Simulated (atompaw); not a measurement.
# PBEsol PAW (atompaw) dataset for K (Z = 19), scalar-relativistic all-electron reference.

atompaw 4.2.0.5 input, output lines left out:

```
K 19
GGA-PBESOL scalarrelativistic loggrid 1500 logderivrange -5 5 251
4 4 3 0 0 0
4 0 0
4 1 0
3 2 1
0 0 0
c
c
v
v
c
v
v
v
2
1.75 1.40 1.40 1.70
n
n
y
1
n
custom polynom vanderbiltortho besselshape
3 0 vpsmatchnc
1.75
1.75
1.75
1.75
1.75
1.75
```

All-electron outer shells of the reference configuration (PBEsol, scalar-relativistic, ld1.x):

```csv
shell,level (eV),outermost node (bohr),outermost maximum (bohr)
2s,-354.46,0.11,0.32
2p,-281.51,–,0.26
3s,-36.83,0.48,1.08
3p,-20.37,0.45,1.15
4s,-3.01,1.58,3.83
4p,-1.47,1.86,6.16
3d,-0.63,–,7.91
```

(1) Estimate the cutoffs (Ry, on a coarse ladder) from which the occupation-weighted sum of valence levels, in a spherical-Bessel basis at the reference potential, stays within 10 and 1 mRy of its value at 400 Ry.

(2) What does a ghost test show?

(3) Is the overlap operator S = 1 + Σ q|β⟩⟨β| positive definite (Bessel basis up to 400 Ry)?

Results:

(1) 21 Ry and 40 Ry.

(2) No extra level below or beside the all-electron valence levels (s, p, d, f tested).

(3) Yes: its lowest eigenvalue is 0.15 (s channel).

Timing: the atompaw run behind this took 94 s of wall time on one thread (processor not recorded).
